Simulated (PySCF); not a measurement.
Species: Tc(SiMe3)(CO)5, C8H9O5SiTc (singlet state).
SMILES: `C[Si](C)(C)[Tc](<-[C-]#[O+])(<-[C-]#[O+])(<-[C-]#[O+])(<-[C-]#[O+])<-[C-]#[O+]`

The closed-shell ground state was solved at several levels (PySCF, density fitting, gas phase). Geometry: PBE0-D3(BJ)/def2-SVP; no solvent, vibrations or thermal averaging. Atoms past krypton carry effective core potentials; spin–orbit coupling is left out.

```json
{"level": "B3LYP/def2-SVPD", "basis functions": "405", "total energy (Eh)": "-1056.3461", "HOMO (eV)": "-6.86", "LUMO (eV)": "-1.95", "gap (eV)": "4.91", "dipole (D)": "0.50"}
{"level": "B3LYP/pcSseg-1 (def2-TZVP on Tc)", "basis functions": "330", "total energy (Eh)": "-1056.8896", "HOMO (eV)": "-6.87", "LUMO (eV)": "-1.88", "gap (eV)": "4.99", "dipole (D)": "0.40"}
```

**Question.** Estimate the row for PBE0/pcSseg-1 (def2-TZVP on Tc), a basis of 330 functions; the other rows only guide the guess.

**Answer.** Total energy -1055.9345 Eh, HOMO -7.08 eV, LUMO -1.65 eV, gap 5.43 eV, dipole 0.44 D.

**Question.** Over all these levels, which gives the widest orbital gap and which the narrowest?

**Answer.** PBE0/pcSseg-1 (def2-TZVP on Tc) (global hybrid, 25 % exact exchange) has the widest, 5.43 eV, and B3LYP/def2-SVPD (global hybrid, 20 % exact exchange) the narrowest, 4.91 eV. Functional and basis both differ between the two, so the spread mixes both effects.

**Question.** How far do the dipole and the HOMO energy spread over the levels?

**Answer.** The dipole runs from 0.40 to 0.50 D (mean 0.44 D) and the HOMO from -7.08 to -6.86 eV.

Wall-clock times with 24 atoms in the input: B3LYP/pcSseg-1 Tc:def2-TZVP NMR shielding, 64 s; PBE0/pcSseg-1 Tc:def2-TZVP NMR shielding, 88 s; TDDFT B3LYP/def2-SVPD, 2.4 min. They ran on 2 threads of Intel Xeon 6975P-C. The times give a sense of scale, and aren't a controlled comparison. The hosts were shared with other jobs.
